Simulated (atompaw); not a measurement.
## Pseudopotential generation for curium (Cm): PAW (atompaw), LDA (PW92), scalar-relativistic.

* Element: curium (Cm)
* Generator: atompaw 4.2.0.5
* Type: PAW
* Functional: LDA (PW92)
* Relativity: scalar-relativistic
* Frozen core: [Xe] 4f14 5d10
* Valence charge: 18
* Reference configuration: 5f7 6s2 6p6 6d1 7s1.5 7p0.5
* Partial waves: 6s (bound): rc 2.10 bohr; 7s (bound): rc 3.00 bohr; 6p (bound): rc 1.95 bohr; 7p (bound): rc 3.00 bohr; 6d (bound): rc 3.00 bohr; 6d channel at 0.5 Ry: rc 3.00 bohr; 5f (bound): rc 1.25 bohr; 5f channel at 1.05 Ry: rc 1.25 bohr
* Local potential: bessel scheme, radius 2.15 bohr
* Core correction: smooth core density matched at 1.75 bohr
* Augmentation charge: sinc compensation charge, radius 2.70 bohr; PAW radius 3.00 bohr; waves and projectors: custom rrkj gramschmidtortho

All-electron outer shells of the reference configuration (LDA (PW92), scalar-relativistic, ld1.x):

```json
{"shell": "5p", "level (eV)": "-248.23", "outermost node (bohr)": "0.38", "outermost maximum (bohr)": "0.65"}
{"shell": "5d", "level (eV)": "-121.84", "outermost node (bohr)": "0.40", "outermost maximum (bohr)": "0.73"}
{"shell": "6s", "level (eV)": "-57.10", "outermost node (bohr)": "0.71", "outermost maximum (bohr)": "1.23"}
{"shell": "6p", "level (eV)": "-26.92", "outermost node (bohr)": "0.82", "outermost maximum (bohr)": "1.49"}
{"shell": "5f", "level (eV)": "-7.73", "outermost node (bohr)": "0.40", "outermost maximum (bohr)": "0.91"}
{"shell": "7s", "level (eV)": "-5.23", "outermost node (bohr)": "1.60", "outermost maximum (bohr)": "3.19"}
{"shell": "6d", "level (eV)": "-2.81", "outermost node (bohr)": "0.98", "outermost maximum (bohr)": "2.25"}
{"shell": "7p", "level (eV)": "-1.58", "outermost node (bohr)": "2.05", "outermost maximum (bohr)": "4.70"}
```

(1) Does the generator finish with these settings?

## Answers

(1) No. atompaw 4.2.0.5 stopped with "atompaw: The overlap operator has at least one negative eigenvalue!": the overlap operator built from these waves and projectors is not positive definite.

The atompaw run behind this lasted 10 s of wall time on one thread (processor not recorded).
